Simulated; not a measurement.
**Molecular dynamics of GeH$_{3}$N**

Input:

```yaml
crystal:
  periodic: [false, false, false]
  atoms:
    - { symbol: "N", position_ang: [-0.085747, -0.602368, 0.09711] }
    - { symbol: Ge, position_ang: [1.005247, 0.864182, 0.264327] }
    - { symbol: H, position_ang: [0.183561, -1.516853, 0.471281] }
    - { symbol: H, position_ang: [-1.001752, -0.632254, -0.358755] }
    - { symbol: H, position_ang: [-0.05131, 1.813593, -0.515262] }
basis:
  gaussian: { orbitals: def2-SVP }
hamiltonian:
  xc: pbe
md:
  timestep: 0.25
  n_steps: 250
  ensemble: nve
  temperature: 200.0
  initial_velocities: maxwell_boltzmann
  seed: 769360
scf:
  lower_state_search: "off"
```

Run as:

```bash
$ dft run input.yaml --threads 1 --pin off --max-ram 2048MiB --backend cpu --events-out ev --progress --plain --runs-dir out
```

It starts from a relaxed structure.

Output, in part (one step line in 3, the closing report, with atoms numbered from 0):

```
md step     0: t =     0.00 fs  T =   200.0 K  F+E_penalty+E_count = -58038.10722097 eV  E_kin = 0.077556 eV  conserved = -58038.02966497 eV  (17 SCF iters)
md step     3: t =     0.75 fs  T =   195.8 K  F+E_penalty+E_count = -58038.10559524 eV  E_kin = 0.075937 eV  conserved = -58038.02965786 eV  (21 SCF iters)
md step     6: t =     1.50 fs  T =   186.1 K  F+E_penalty+E_count = -58038.10182390 eV  E_kin = 0.072178 eV  conserved = -58038.02964544 eV  (21 SCF iters)
md step     9: t =     2.25 fs  T =   175.1 K  F+E_penalty+E_count = -58038.09752990 eV  E_kin = 0.067891 eV  conserved = -58038.02963905 eV  (21 SCF iters)
md step    12: t =     3.00 fs  T =   164.8 K  F+E_penalty+E_count = -58038.09356223 eV  E_kin = 0.063919 eV  conserved = -58038.02964321 eV  (21 SCF iters)
md step    15: t =     3.75 fs  T =   154.0 K  F+E_penalty+E_count = -58038.08937470 eV  E_kin = 0.059723 eV  conserved = -58038.02965189 eV  (21 SCF iters)
md step    18: t =     4.50 fs  T =   139.9 K  F+E_penalty+E_count = -58038.08389142 eV  E_kin = 0.054237 eV  conserved = -58038.02965422 eV  (21 SCF iters)
md step    21: t =     5.25 fs  T =   121.7 K  F+E_penalty+E_count = -58038.07685424 eV  E_kin = 0.047207 eV  conserved = -58038.02964688 eV  (21 SCF iters)
md step    24: t =     6.00 fs  T =   102.2 K  F+E_penalty+E_count = -58038.06927634 eV  E_kin = 0.039641 eV  conserved = -58038.02963552 eV  (21 SCF iters)
md step    27: t =     6.75 fs  T =    85.3 K  F+E_penalty+E_count = -58038.06270350 eV  E_kin = 0.033074 eV  conserved = -58038.02962935 eV  (21 SCF iters)
md step    30: t =     7.50 fs  T =    73.2 K  F+E_penalty+E_count = -58038.05803589 eV  E_kin = 0.028404 eV  conserved = -58038.02963222 eV  (21 SCF iters)
md step    33: t =     8.25 fs  T =    65.1 K  F+E_penalty+E_count = -58038.05488612 eV  E_kin = 0.025244 eV  conserved = -58038.02964179 eV  (21 SCF iters)
md step    36: t =     9.00 fs  T =    57.6 K  F+E_penalty+E_count = -58038.05197137 eV  E_kin = 0.022322 eV  conserved = -58038.02964931 eV  (21 SCF iters)
md step    39: t =     9.75 fs  T =    48.1 K  F+E_penalty+E_count = -58038.04830189 eV  E_kin = 0.018655 eV  conserved = -58038.02964683 eV  (13 SCF iters)
md step    42: t =    10.50 fs  T =    37.6 K  F+E_penalty+E_count = -58038.04422662 eV  E_kin = 0.014592 eV  conserved = -58038.02963506 eV  (13 SCF iters)
md step    45: t =    11.25 fs  T =    30.1 K  F+E_penalty+E_count = -58038.04131092 eV  E_kin = 0.011686 eV  conserved = -58038.02962444 eV  (13 SCF iters)
md step    48: t =    12.00 fs  T =    29.3 K  F+E_penalty+E_count = -58038.04096774 eV  E_kin = 0.011343 eV  conserved = -58038.02962504 eV  (12 SCF iters)
md step    51: t =    12.75 fs  T =    34.8 K  F+E_penalty+E_count = -58038.04312143 eV  E_kin = 0.013485 eV  conserved = -58038.02963617 eV  (13 SCF iters)
md step    54: t =    13.50 fs  T =    43.0 K  F+E_penalty+E_count = -58038.04630662 eV  E_kin = 0.016660 eV  conserved = -58038.02964705 eV  (14 SCF iters)
md step    57: t =    14.25 fs  T =    50.1 K  F+E_penalty+E_count = -58038.04906838 eV  E_kin = 0.019420 eV  conserved = -58038.02964854 eV  (14 SCF iters)
md step    60: t =    15.00 fs  T =    55.5 K  F+E_penalty+E_count = -58038.05117833 eV  E_kin = 0.021537 eV  conserved = -58038.02964132 eV  (14 SCF iters)
md step    63: t =    15.75 fs  T =    61.7 K  F+E_penalty+E_count = -58038.05357569 eV  E_kin = 0.023942 eV  conserved = -58038.02963362 eV  (13 SCF iters)
md step    66: t =    16.50 fs  T =    71.3 K  F+E_penalty+E_count = -58038.05727731 eV  E_kin = 0.027644 eV  conserved = -58038.02963349 eV  (13 SCF iters)
md step    69: t =    17.25 fs  T =    84.2 K  F+E_penalty+E_count = -58038.06228197 eV  E_kin = 0.032639 eV  conserved = -58038.02964253 eV  (13 SCF iters)
md step    72: t =    18.00 fs  T =    97.2 K  F+E_penalty+E_count = -58038.06733971 eV  E_kin = 0.037685 eV  conserved = -58038.02965491 eV  (21 SCF iters)
md step    75: t =    18.75 fs  T =   106.0 K  F+E_penalty+E_count = -58038.07077723 eV  E_kin = 0.041116 eV  conserved = -58038.02966081 eV  (21 SCF iters)
md step    78: t =    19.50 fs  T =   108.7 K  F+E_penalty+E_count = -58038.07179448 eV  E_kin = 0.042139 eV  conserved = -58038.02965504 eV  (21 SCF iters)
md step    81: t =    20.25 fs  T =   107.0 K  F+E_penalty+E_count = -58038.07115336 eV  E_kin = 0.041511 eV  conserved = -58038.02964245 eV  (21 SCF iters)
md step    84: t =    21.00 fs  T =   105.4 K  F+E_penalty+E_count = -58038.07050801 eV  E_kin = 0.040873 eV  conserved = -58038.02963480 eV  (21 SCF iters)
md step    87: t =    21.75 fs  T =   106.3 K  F+E_penalty+E_count = -58038.07086565 eV  E_kin = 0.041227 eV  conserved = -58038.02963848 eV  (21 SCF iters)
md step    90: t =    22.50 fs  T =   108.5 K  F+E_penalty+E_count = -58038.07171707 eV  E_kin = 0.042068 eV  conserved = -58038.02964861 eV  (21 SCF iters)
md step    93: t =    23.25 fs  T =   108.6 K  F+E_penalty+E_count = -58038.07175119 eV  E_kin = 0.042098 eV  conserved = -58038.02965346 eV  (21 SCF iters)
md step    96: t =    24.00 fs  T =   104.9 K  F+E_penalty+E_count = -58038.07033102 eV  E_kin = 0.040683 eV  conserved = -58038.02964797 eV  (21 SCF iters)
md step    99: t =    24.75 fs  T =    99.4 K  F+E_penalty+E_count = -58038.06818267 eV  E_kin = 0.038545 eV  conserved = -58038.02963763 eV  (21 SCF iters)
md step   102: t =    25.50 fs  T =    95.7 K  F+E_penalty+E_count = -58038.06675181 eV  E_kin = 0.037121 eV  conserved = -58038.02963075 eV  (21 SCF iters)
md step   105: t =    26.25 fs  T =    96.3 K  F+E_penalty+E_count = -58038.06696959 eV  E_kin = 0.037336 eV  conserved = -58038.02963330 eV  (21 SCF iters)
md step   108: t =    27.00 fs  T =   100.2 K  F+E_penalty+E_count = -58038.06850009 eV  E_kin = 0.038857 eV  conserved = -58038.02964301 eV  (21 SCF iters)
md step   111: t =    27.75 fs  T =   104.2 K  F+E_penalty+E_count = -58038.07004362 eV  E_kin = 0.040392 eV  conserved = -58038.02965161 eV  (21 SCF iters)
md step   114: t =    28.50 fs  T =   105.2 K  F+E_penalty+E_count = -58038.07045894 eV  E_kin = 0.040808 eV  conserved = -58038.02965108 eV  (21 SCF iters)
md step   117: t =    29.25 fs  T =   103.6 K  F+E_penalty+E_count = -58038.06982516 eV  E_kin = 0.040184 eV  conserved = -58038.02964117 eV  (21 SCF iters)
md step   120: t =    30.00 fs  T =   102.7 K  F+E_penalty+E_count = -58038.06946273 eV  E_kin = 0.039832 eV  conserved = -58038.02963076 eV  (21 SCF iters)
md step   123: t =    30.75 fs  T =   106.0 K  F+E_penalty+E_count = -58038.07073009 eV  E_kin = 0.041100 eV  conserved = -58038.02963032 eV  (21 SCF iters)
md step   126: t =    31.50 fs  T =   113.6 K  F+E_penalty+E_count = -58038.07368710 eV  E_kin = 0.044047 eV  conserved = -58038.02964032 eV  (21 SCF iters)
md step   129: t =    32.25 fs  T =   122.2 K  F+E_penalty+E_count = -58038.07703864 eV  E_kin = 0.047388 eV  conserved = -58038.02965078 eV  (21 SCF iters)
md step   132: t =    33.00 fs  T =   128.3 K  F+E_penalty+E_count = -58038.07942215 eV  E_kin = 0.049770 eV  conserved = -58038.02965228 eV  (21 SCF iters)
md step   135: t =    33.75 fs  T =   131.5 K  F+E_penalty+E_count = -58038.08064829 eV  E_kin = 0.051003 eV  conserved = -58038.02964491 eV  (21 SCF iters)
md step   138: t =    34.50 fs  T =   134.3 K  F+E_penalty+E_count = -58038.08170744 eV  E_kin = 0.052071 eV  conserved = -58038.02963672 eV  (21 SCF iters)
md step   141: t =    35.25 fs  T =   139.4 K  F+E_penalty+E_count = -58038.08370526 eV  E_kin = 0.054069 eV  conserved = -58038.02963587 eV  (21 SCF iters)
md step   144: t =    36.00 fs  T =   147.3 K  F+E_penalty+E_count = -58038.08676568 eV  E_kin = 0.057122 eV  conserved = -58038.02964392 eV  (21 SCF iters)
md step   147: t =    36.75 fs  T =   155.0 K  F+E_penalty+E_count = -58038.08977618 eV  E_kin = 0.060120 eV  conserved = -58038.02965571 eV  (21 SCF iters)
md step   150: t =    37.50 fs  T =   158.5 K  F+E_penalty+E_count = -58038.09113375 eV  E_kin = 0.061472 eV  conserved = -58038.02966224 eV  (21 SCF iters)
md step   153: t =    38.25 fs  T =   155.5 K  F+E_penalty+E_count = -58038.08995235 eV  E_kin = 0.060294 eV  conserved = -58038.02965801 eV  (21 SCF iters)
md step   156: t =    39.00 fs  T =   147.3 K  F+E_penalty+E_count = -58038.08678301 eV  E_kin = 0.057136 eV  conserved = -58038.02964657 eV  (21 SCF iters)
md step   159: t =    39.75 fs  T =   137.9 K  F+E_penalty+E_count = -58038.08312049 eV  E_kin = 0.053482 eV  conserved = -58038.02963862 eV  (21 SCF iters)
md step   162: t =    40.50 fs  T =   129.9 K  F+E_penalty+E_count = -58038.07999962 eV  E_kin = 0.050358 eV  conserved = -58038.02964154 eV  (21 SCF iters)
md step   165: t =    41.25 fs  T =   122.2 K  F+E_penalty+E_count = -58038.07704575 eV  E_kin = 0.047395 eV  conserved = -58038.02965063 eV  (21 SCF iters)
md step   168: t =    42.00 fs  T =   111.8 K  F+E_penalty+E_count = -58038.07301849 eV  E_kin = 0.043363 eV  conserved = -58038.02965579 eV  (21 SCF iters)
md step   171: t =    42.75 fs  T =    97.0 K  F+E_penalty+E_count = -58038.06724633 eV  E_kin = 0.037595 eV  conserved = -58038.02965099 eV  (21 SCF iters)
md step   174: t =    43.50 fs  T =    79.4 K  F+E_penalty+E_count = -58038.06043150 eV  E_kin = 0.030792 eV  conserved = -58038.02963947 eV  (13 SCF iters)
md step   177: t =    44.25 fs  T =    63.2 K  F+E_penalty+E_count = -58038.05412293 eV  E_kin = 0.024492 eV  conserved = -58038.02963083 eV  (13 SCF iters)
md step   180: t =    45.00 fs  T =    51.2 K  F+E_penalty+E_count = -58038.04950142 eV  E_kin = 0.019871 eV  conserved = -58038.02963089 eV  (13 SCF iters)
md step   183: t =    45.75 fs  T =    43.7 K  F+E_penalty+E_count = -58038.04658206 eV  E_kin = 0.016944 eV  conserved = -58038.02963803 eV  (14 SCF iters)
md step   186: t =    46.50 fs  T =    38.1 K  F+E_penalty+E_count = -58038.04441483 eV  E_kin = 0.014770 eV  conserved = -58038.02964513 eV  (14 SCF iters)
md step   189: t =    47.25 fs  T =    32.1 K  F+E_penalty+E_count = -58038.04207500 eV  E_kin = 0.012430 eV  conserved = -58038.02964463 eV  (14 SCF iters)
md step   192: t =    48.00 fs  T =    25.8 K  F+E_penalty+E_count = -58038.03965695 eV  E_kin = 0.010021 eV  conserved = -58038.02963558 eV  (13 SCF iters)
md step   195: t =    48.75 fs  T =    22.6 K  F+E_penalty+E_count = -58038.03837488 eV  E_kin = 0.008749 eV  conserved = -58038.02962589 eV  (13 SCF iters)
md step   198: t =    49.50 fs  T =    25.5 K  F+E_penalty+E_count = -58038.03951877 eV  E_kin = 0.009894 eV  conserved = -58038.02962514 eV  (13 SCF iters)
md step   201: t =    50.25 fs  T =    34.9 K  F+E_penalty+E_count = -58038.04317952 eV  E_kin = 0.013545 eV  conserved = -58038.02963471 eV  (13 SCF iters)
md step   204: t =    51.00 fs  T =    47.6 K  F+E_penalty+E_count = -58038.04809247 eV  E_kin = 0.018447 eV  conserved = -58038.02964558 eV  (13 SCF iters)
md step   207: t =    51.75 fs  T =    59.7 K  F+E_penalty+E_count = -58038.05280255 eV  E_kin = 0.023154 eV  conserved = -58038.02964849 eV  (14 SCF iters)
md step   210: t =    52.50 fs  T =    70.2 K  F+E_penalty+E_count = -58038.05688101 eV  E_kin = 0.027238 eV  conserved = -58038.02964315 eV  (13 SCF iters)
md step   213: t =    53.25 fs  T =    80.9 K  F+E_penalty+E_count = -58038.06099274 eV  E_kin = 0.031356 eV  conserved = -58038.02963694 eV  (13 SCF iters)
md step   216: t =    54.00 fs  T =    93.6 K  F+E_penalty+E_count = -58038.06594093 eV  E_kin = 0.036304 eV  conserved = -58038.02963680 eV  (13 SCF iters)
md step   219: t =    54.75 fs  T =   108.5 K  F+E_penalty+E_count = -58038.07171458 eV  E_kin = 0.042071 eV  conserved = -58038.02964402 eV  (14 SCF iters)
md step   222: t =    55.50 fs  T =   122.9 K  F+E_penalty+E_count = -58038.07732927 eV  E_kin = 0.047676 eV  conserved = -58038.02965349 eV  (14 SCF iters)
md step   225: t =    56.25 fs  T =   133.7 K  F+E_penalty+E_count = -58038.08150367 eV  E_kin = 0.051846 eV  conserved = -58038.02965804 eV  (21 SCF iters)
md step   228: t =    57.00 fs  T =   139.2 K  F+E_penalty+E_count = -58038.08362479 eV  E_kin = 0.053971 eV  conserved = -58038.02965388 eV  (21 SCF iters)
md step   231: t =    57.75 fs  T =   140.8 K  F+E_penalty+E_count = -58038.08424264 eV  E_kin = 0.054598 eV  conserved = -58038.02964459 eV  (21 SCF iters)
md step   234: t =    58.50 fs  T =   141.7 K  F+E_penalty+E_count = -58038.08458432 eV  E_kin = 0.054945 eV  conserved = -58038.02963882 eV  (21 SCF iters)
md step   237: t =    59.25 fs  T =   143.8 K  F+E_penalty+E_count = -58038.08539076 eV  E_kin = 0.055748 eV  conserved = -58038.02964233 eV  (21 SCF iters)
md step   240: t =    60.00 fs  T =   145.8 K  F+E_penalty+E_count = -58038.08618622 eV  E_kin = 0.056535 eV  conserved = -58038.02965130 eV  (21 SCF iters)
md step   243: t =    60.75 fs  T =   144.8 K  F+E_penalty+E_count = -58038.08580226 eV  E_kin = 0.056146 eV  conserved = -58038.02965609 eV  (21 SCF iters)
md step   246: t =    61.50 fs  T =   139.2 K  F+E_penalty+E_count = -58038.08362001 eV  E_kin = 0.053968 eV  conserved = -58038.02965188 eV  (21 SCF iters)
md step   249: t =    62.25 fs  T =   130.4 K  F+E_penalty+E_count = -58038.08021189 eV  E_kin = 0.050569 eV  conserved = -58038.02964273 eV  (21 SCF iters)
md step   250: t =    62.50 fs  T =   127.3 K  F+E_penalty+E_count = -58038.07901958 eV  E_kin = 0.049380 eV  conserved = -58038.02963998 eV  (21 SCF iters)
Total energy: -58038.07904916 eV, -2132.8600654338 hartree
Atom 0 at    -0.084287    -0.602355     0.109532 Å, force    -0.623626     0.224361    -0.541765 eV/Å
Atom 1 at     1.003128     0.863184     0.262548 Å, force     0.418673     0.030050     0.248248 eV/Å
Atom 2 at     0.219632    -1.525193     0.416029 Å, force     0.125634    -0.162430     0.128967 eV/Å
Atom 3 at    -0.980767    -0.662613    -0.403476 Å, force     0.304728     0.063242     0.251208 eV/Å
Atom 4 at     0.024016     1.924053    -0.459718 Å, force    -0.225409    -0.155223    -0.086658 eV/Å
Dipole moment:    -0.229822    -0.353595    -0.075548 e Å
```

All steps were run. The conserved energy stayed within 0.0084 meV per atom of its start (net change 0.005 meV per atom), so the integration is sound. The temperature averaged 0.52 of the 200 K drawn at the start: a run that starts near a minimum puts about half its kinetic energy into the potential. A run of 0.062 ps of so small a system gives no equilibrium averages.

The same pairs are bonded in the first frame and the last. Pairs count as bonded within 1.25 times the sum of covalent radii (0.12 Å more for H–H).

Last frame:

```xyz
5
Properties=species:S:1:pos:R:3
N -0.084 -0.602 0.110
Ge 1.003 0.863 0.263
H 0.220 -1.525 0.416
H -0.981 -0.663 -0.404
H 0.024 1.924 -0.460
```

Run time: 2.6 min on 1 thread of Arm Neoverse V2, with other jobs on the host, peak memory 0.084 GiB.
